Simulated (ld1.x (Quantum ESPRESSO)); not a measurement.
## Logarithmic derivatives: Ni (Z = 28), PAW

nickel, PAW, made with ld1.x (Quantum ESPRESSO) 7.5 (PBEsol, fully relativistic). Core [Ne], reference 3s2 3p6 3d8.5 4s1.5 4p0. Waves: 3s (bound): rcut 1.00, rcutus 1.10 bohr; 4s (bound): rcut 1.00, rcutus 1.10 bohr; 3p (bound): rcut 1.10, rcutus 1.40 bohr; 4p (bound, empty): rcut 1.10, rcutus 1.40 bohr; 3d (bound): rcut 1.15, rcutus 1.55 bohr; 3d channel at 0.45 Ry: rcut 1.15, rcutus 1.55 bohr. Local part: all-electron potential smoothed inside 0.85 bohr (lloc = -1). Core correction: Bessel-smoothed model core inside 0.55 bohr. Augmentation charge: PSQ, inside the norm-conserving radii.

Open shells are filled in proportion to 2j + 1 (rel_dist='average').

The phase is arctan(r·u′/u) with u = r·R(r), unwrapped; energies in Ry, scanned from -10 to 5 Ry. A pole is an energy at which the radial function vanishes at the test radius. The pseudo phase is shifted by a multiple of π to meet the all-electron one at the reference energy, and phase errors are pseudo minus all-electron; the curves can meet again beyond the range given. Levels narrower than the energy grid can be missing from the lists of poles.

Problem. For each channel, where are the poles, and over which energies does the pseudopotential scatter like the atom?

Solution.

```
channel  radius (bohr)  reference energy (Ry)  poles, all-electron  poles, pseudo  unbroken range about the reference energy with phases within 0.05 rad  phase error 1 Ry above the reference energy (rad)
      s           1.71                  -0.37                -7.79          -7.79                                                        the whole range                                             +0.000
   p1/2           1.71                  -0.07                -4.91          -4.95                                                            -5.2 to 1.5                                             -0.012
   p3/2           1.71                  -0.07                -4.73   -5.62, -4.75                                                            -5.1 to 1.6                                             -0.009
   d3/2           1.71                  -0.50                 0.14           0.14                                                        the whole range                                             -0.000
   d5/2           1.71                  -0.48                 0.17           0.17                                                        the whole range                                             -0.000
```

The ghost test of this file was not conclusive.

Phases in the d3/2 channel:

```
E (Ry)  all-electron  pseudo
-10.00         1.389   1.389
 -9.76         1.387   1.387
 -9.52         1.385   1.385
 -9.28         1.382   1.382
 -9.04         1.380   1.380
 -8.80         1.377   1.377
 -8.56         1.375   1.375
 -8.32         1.372   1.372
 -8.08         1.369   1.369
 -7.84         1.366   1.366
 -7.60         1.363   1.363
 -7.36         1.360   1.360
 -7.12         1.356   1.356
 -6.88         1.353   1.353
 -6.64         1.349   1.349
 -6.40         1.345   1.345
 -6.16         1.340   1.340
 -5.92         1.336   1.336
 -5.68         1.331   1.331
 -5.44         1.325   1.325
 -5.20         1.320   1.320
 -4.96         1.313   1.313
 -4.72         1.307   1.307
 -4.48         1.300   1.300
 -4.24         1.291   1.291
 -4.00         1.283   1.282
 -3.76         1.273   1.273
 -3.52         1.261   1.261
 -3.28         1.249   1.249
 -3.04         1.234   1.234
 -2.80         1.216   1.216
 -2.56         1.195   1.195
 -2.32         1.169   1.169
 -2.08         1.135   1.135
 -1.84         1.089   1.089
 -1.60         1.023   1.023
 -1.36         0.916   0.916
 -1.12         0.718   0.718
 -0.88         0.279   0.279
 -0.64        -0.542  -0.542
 -0.40        -1.142  -1.142
 -0.16        -1.409  -1.409
  0.08        -1.545  -1.545
  0.32        -1.629  -1.629
  0.56        -1.688  -1.688
  0.80        -1.733  -1.734
  1.04        -1.772  -1.772
  1.28        -1.807  -1.807
  1.52        -1.839  -1.840
  1.76        -1.872  -1.872
  2.00        -1.906  -1.906
  2.24        -1.942  -1.942
  2.48        -1.981  -1.982
  2.72        -2.026  -2.027
  2.96        -2.078  -2.079
  3.20        -2.139  -2.141
  3.44        -2.213  -2.216
  3.68        -2.305  -2.309
  3.92        -2.421  -2.428
  4.16        -2.568  -2.579
  4.40        -2.753  -2.771
  4.64        -2.977  -3.002
  4.88        -3.227  -3.258
```

Time and hardware: the run behind this took 2.9 s of wall time on one thread (processor not recorded).
